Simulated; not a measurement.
**Molecular dynamics of CH4OS2Si**

Input file:

```yaml
crystal:
  periodic: [false, false, false]
  atoms:
    - { symbol: S, position_ang: [-0.47196, 2.370342, 0.556257] }
    - { symbol: S, position_ang: [1.462133, 1.563734, 0.247299] }
    - { symbol: Si, position_ang: [0.954127, -0.471635, -0.149506] }
    - { symbol: C, position_ang: [-0.645, -1.200786, 0.300482] }
    - { symbol: O, position_ang: [-0.429321, -0.802759, -1.145356] }
    - { symbol: H, position_ang: [-0.702453, 2.687064, -0.75464] }
    - { symbol: H, position_ang: [2.127515, -1.296834, -0.350932] }
    - { symbol: H, position_ang: [-0.785182, -2.285197, 0.459602] }
    - { symbol: H, position_ang: [-1.42136, -0.610228, 0.819695] }
magnetization:
  spin_polarized: true
basis:
  gaussian: { orbitals: STO-3G }
hamiltonian:
  xc: b3lyp
  dispersion: d4
md:
  timestep: 1.0
  n_steps: 150
  ensemble: nve
  temperature: 300.0
  initial_velocities: maxwell_boltzmann
  seed: 25539
  masses: [{ species: H, mass: 10.0 }]
```

Run as:

```bash
$ dft run input.yaml --threads 1 --pin off --max-ram 2048MiB --backend cpu --events-out ev --progress --plain --runs-dir out
```

It starts from a relaxed structure.

Output, in part (one step line in 3, the closing report, with atoms numbered from 0):

```
md step     0: t =     0.00 fs  T =   300.0 K  F+E_penalty+E_count = -32324.69514596 eV  E_kin = 0.271446 eV  conserved = -32324.42369996 eV  (26 SCF iters)
md step     3: t =     3.00 fs  T =   263.3 K  F+E_penalty+E_count = -32324.66151579 eV  E_kin = 0.238200 eV  conserved = -32324.42331592 eV  (29 SCF iters)
md step     6: t =     6.00 fs  T =   205.5 K  F+E_penalty+E_count = -32324.60871841 eV  E_kin = 0.185898 eV  conserved = -32324.42282016 eV  (23 SCF iters)
md step     9: t =     9.00 fs  T =   191.7 K  F+E_penalty+E_count = -32324.59653666 eV  E_kin = 0.173443 eV  conserved = -32324.42309360 eV  (23 SCF iters)
md step    12: t =    12.00 fs  T =   190.3 K  F+E_penalty+E_count = -32324.59556805 eV  E_kin = 0.172159 eV  conserved = -32324.42340924 eV  (23 SCF iters)
md step    15: t =    15.00 fs  T =   161.2 K  F+E_penalty+E_count = -32324.56900566 eV  E_kin = 0.145902 eV  conserved = -32324.42310366 eV  (23 SCF iters)
md step    18: t =    18.00 fs  T =   139.6 K  F+E_penalty+E_count = -32324.54928880 eV  E_kin = 0.126322 eV  conserved = -32324.42296718 eV  (23 SCF iters)
md step    21: t =    21.00 fs  T =   141.6 K  F+E_penalty+E_count = -32324.55139427 eV  E_kin = 0.128090 eV  conserved = -32324.42330400 eV  (27 SCF iters)
md step    24: t =    24.00 fs  T =   127.6 K  F+E_penalty+E_count = -32324.53872209 eV  E_kin = 0.115467 eV  conserved = -32324.42325509 eV  (23 SCF iters)
md step    27: t =    27.00 fs  T =   104.8 K  F+E_penalty+E_count = -32324.51766594 eV  E_kin = 0.094792 eV  conserved = -32324.42287422 eV  (23 SCF iters)
md step    30: t =    30.00 fs  T =   119.6 K  F+E_penalty+E_count = -32324.53126712 eV  E_kin = 0.108220 eV  conserved = -32324.42304701 eV  (23 SCF iters)
md step    33: t =    33.00 fs  T =   148.1 K  F+E_penalty+E_count = -32324.55760738 eV  E_kin = 0.134047 eV  conserved = -32324.42356063 eV  (23 SCF iters)
md step    36: t =    36.00 fs  T =   124.5 K  F+E_penalty+E_count = -32324.53603904 eV  E_kin = 0.112618 eV  conserved = -32324.42342079 eV  (23 SCF iters)
md step    39: t =    39.00 fs  T =    67.7 K  F+E_penalty+E_count = -32324.48410596 eV  E_kin = 0.061274 eV  conserved = -32324.42283206 eV  (23 SCF iters)
md step    42: t =    42.00 fs  T =    55.1 K  F+E_penalty+E_count = -32324.47270921 eV  E_kin = 0.049867 eV  conserved = -32324.42284231 eV  (23 SCF iters)
md step    45: t =    45.00 fs  T =    88.0 K  F+E_penalty+E_count = -32324.50289398 eV  E_kin = 0.079605 eV  conserved = -32324.42328853 eV  (27 SCF iters)
md step    48: t =    48.00 fs  T =   109.1 K  F+E_penalty+E_count = -32324.52201913 eV  E_kin = 0.098721 eV  conserved = -32324.42329768 eV  (23 SCF iters)
md step    51: t =    51.00 fs  T =   114.4 K  F+E_penalty+E_count = -32324.52653144 eV  E_kin = 0.103523 eV  conserved = -32324.42300845 eV  (23 SCF iters)
md step    54: t =    54.00 fs  T =   139.0 K  F+E_penalty+E_count = -32324.54885944 eV  E_kin = 0.125763 eV  conserved = -32324.42309670 eV  (22 SCF iters)
md step    57: t =    57.00 fs  T =   171.3 K  F+E_penalty+E_count = -32324.57833423 eV  E_kin = 0.154964 eV  conserved = -32324.42337046 eV  (23 SCF iters)
md step    60: t =    60.00 fs  T =   178.0 K  F+E_penalty+E_count = -32324.58420737 eV  E_kin = 0.161030 eV  conserved = -32324.42317718 eV  (23 SCF iters)
md step    63: t =    63.00 fs  T =   183.4 K  F+E_penalty+E_count = -32324.58890464 eV  E_kin = 0.165977 eV  conserved = -32324.42292768 eV  (22 SCF iters)
md step    66: t =    66.00 fs  T =   215.2 K  F+E_penalty+E_count = -32324.61807279 eV  E_kin = 0.194725 eV  conserved = -32324.42334815 eV  (29 SCF iters)
md step    69: t =    69.00 fs  T =   221.2 K  F+E_penalty+E_count = -32324.62373663 eV  E_kin = 0.200133 eV  conserved = -32324.42360330 eV  (29 SCF iters)
md step    72: t =    72.00 fs  T =   174.0 K  F+E_penalty+E_count = -32324.58045099 eV  E_kin = 0.157433 eV  conserved = -32324.42301765 eV  (24 SCF iters)
md step    75: t =    75.00 fs  T =   149.5 K  F+E_penalty+E_count = -32324.55801522 eV  E_kin = 0.135280 eV  conserved = -32324.42273552 eV  (22 SCF iters)
md step    78: t =    78.00 fs  T =   184.7 K  F+E_penalty+E_count = -32324.59035999 eV  E_kin = 0.167087 eV  conserved = -32324.42327283 eV  (24 SCF iters)
md step    81: t =    81.00 fs  T =   211.7 K  F+E_penalty+E_count = -32324.61508094 eV  E_kin = 0.191591 eV  conserved = -32324.42348958 eV  (29 SCF iters)
md step    84: t =    84.00 fs  T =   198.5 K  F+E_penalty+E_count = -32324.60274531 eV  E_kin = 0.179639 eV  conserved = -32324.42310680 eV  (29 SCF iters)
md step    87: t =    87.00 fs  T =   188.5 K  F+E_penalty+E_count = -32324.59359576 eV  E_kin = 0.170520 eV  conserved = -32324.42307574 eV  (24 SCF iters)
md step    90: t =    90.00 fs  T =   186.7 K  F+E_penalty+E_count = -32324.59231888 eV  E_kin = 0.168950 eV  conserved = -32324.42336885 eV  (24 SCF iters)
md step    93: t =    93.00 fs  T =   159.4 K  F+E_penalty+E_count = -32324.56746968 eV  E_kin = 0.144244 eV  conserved = -32324.42322534 eV  (23 SCF iters)
md step    96: t =    96.00 fs  T =   125.5 K  F+E_penalty+E_count = -32324.53642164 eV  E_kin = 0.113510 eV  conserved = -32324.42291144 eV  (23 SCF iters)
md step    99: t =    99.00 fs  T =   124.1 K  F+E_penalty+E_count = -32324.53544798 eV  E_kin = 0.112332 eV  conserved = -32324.42311605 eV  (23 SCF iters)
md step   102: t =   102.00 fs  T =   129.0 K  F+E_penalty+E_count = -32324.54015917 eV  E_kin = 0.116697 eV  conserved = -32324.42346258 eV  (23 SCF iters)
md step   105: t =   105.00 fs  T =    96.5 K  F+E_penalty+E_count = -32324.51050144 eV  E_kin = 0.087302 eV  conserved = -32324.42319991 eV  (23 SCF iters)
md step   108: t =   108.00 fs  T =    61.7 K  F+E_penalty+E_count = -32324.47859282 eV  E_kin = 0.055839 eV  conserved = -32324.42275348 eV  (23 SCF iters)
md step   111: t =   111.00 fs  T =    81.9 K  F+E_penalty+E_count = -32324.49710450 eV  E_kin = 0.074120 eV  conserved = -32324.42298406 eV  (22 SCF iters)
md step   114: t =   114.00 fs  T =   127.4 K  F+E_penalty+E_count = -32324.53872265 eV  E_kin = 0.115261 eV  conserved = -32324.42346175 eV  (23 SCF iters)
md step   117: t =   117.00 fs  T =   135.5 K  F+E_penalty+E_count = -32324.54597837 eV  E_kin = 0.122630 eV  conserved = -32324.42334838 eV  (23 SCF iters)
md step   120: t =   120.00 fs  T =   119.0 K  F+E_penalty+E_count = -32324.53064706 eV  E_kin = 0.107653 eV  conserved = -32324.42299434 eV  (23 SCF iters)
md step   123: t =   123.00 fs  T =   122.2 K  F+E_penalty+E_count = -32324.53370574 eV  E_kin = 0.110566 eV  conserved = -32324.42313963 eV  (23 SCF iters)
md step   126: t =   126.00 fs  T =   128.2 K  F+E_penalty+E_count = -32324.53935799 eV  E_kin = 0.115978 eV  conserved = -32324.42337965 eV  (23 SCF iters)
md step   129: t =   129.00 fs  T =   110.1 K  F+E_penalty+E_count = -32324.52262505 eV  E_kin = 0.099589 eV  conserved = -32324.42303579 eV  (23 SCF iters)
md step   132: t =   132.00 fs  T =   110.5 K  F+E_penalty+E_count = -32324.52286824 eV  E_kin = 0.100017 eV  conserved = -32324.42285094 eV  (23 SCF iters)
md step   135: t =   135.00 fs  T =   150.2 K  F+E_penalty+E_count = -32324.55923186 eV  E_kin = 0.135889 eV  conserved = -32324.42334274 eV  (23 SCF iters)
md step   138: t =   138.00 fs  T =   168.4 K  F+E_penalty+E_count = -32324.57585386 eV  E_kin = 0.152391 eV  conserved = -32324.42346266 eV  (29 SCF iters)
md step   141: t =   141.00 fs  T =   150.0 K  F+E_penalty+E_count = -32324.55867349 eV  E_kin = 0.135691 eV  conserved = -32324.42298218 eV  (23 SCF iters)
md step   144: t =   144.00 fs  T =   155.2 K  F+E_penalty+E_count = -32324.56333738 eV  E_kin = 0.140415 eV  conserved = -32324.42292275 eV  (22 SCF iters)
md step   147: t =   147.00 fs  T =   192.1 K  F+E_penalty+E_count = -32324.59719333 eV  E_kin = 0.173815 eV  conserved = -32324.42337866 eV  (24 SCF iters)
md step   150: t =   150.00 fs  T =   202.0 K  F+E_penalty+E_count = -32324.60621524 eV  E_kin = 0.182780 eV  conserved = -32324.42343497 eV  (27 SCF iters)
Total energy: -32324.60639985 eV, -1187.9073747893 hartree
Atom 0 at    -0.465346     2.424228     0.601184 Å, force     0.027923    -0.178279     0.174875 eV/Å
Atom 1 at     1.431550     1.569430     0.204760 Å, force    -0.010247     0.003333    -0.142283 eV/Å
Atom 2 at     0.938597    -0.466185    -0.229678 Å, force    -1.205034    -0.239370     0.227058 eV/Å
Atom 3 at    -0.624321    -1.254670     0.297719 Å, force     0.439115     0.138900    -0.487420 eV/Å
Atom 4 at    -0.432621    -1.007626    -1.194345 Å, force     0.635923     0.120540     0.342222 eV/Å
Atom 5 at    -0.633461     2.970874    -0.634174 Å, force    -0.009465     0.054798    -0.197222 eV/Å
Atom 6 at     2.082773    -1.318801    -0.175151 Å, force     0.528128    -0.175185    -0.203397 eV/Å
Atom 7 at    -0.684580    -2.323531     0.590791 Å, force    -0.087631     0.236987    -0.089363 eV/Å
Atom 8 at    -1.445310    -0.647578     0.691461 Å, force    -0.318712     0.038277     0.375529 eV/Å
Dipole moment:     0.186454     0.131863     0.022284 e Å
```

All steps were run. The conserved energy stayed within 0.11 meV per atom of its start (net change 0.029 meV per atom), so the integration is sound. The temperature averaged 0.48 of the 300 K drawn at the start: a run that starts near a minimum puts about half its kinetic energy into the potential. A run of 0.15 ps of so small a system gives no equilibrium averages. Limits of this set-up: minimal basis.

The same pairs are bonded in the first frame and the last. Pairs count as bonded within 1.25 times the sum of covalent radii (0.12 Å more for H–H).

Last frame:

```xyz
9
Properties=species:S:1:pos:R:3
S -0.465 2.424 0.601
S 1.432 1.569 0.205
Si 0.939 -0.466 -0.230
C -0.624 -1.255 0.298
O -0.433 -1.008 -1.194
H -0.633 2.971 -0.634
H 2.083 -1.319 -0.175
H -0.685 -2.324 0.591
H -1.445 -0.648 0.692
```

Time of the run: 7.6 min on 1 CPU thread of a shared host.
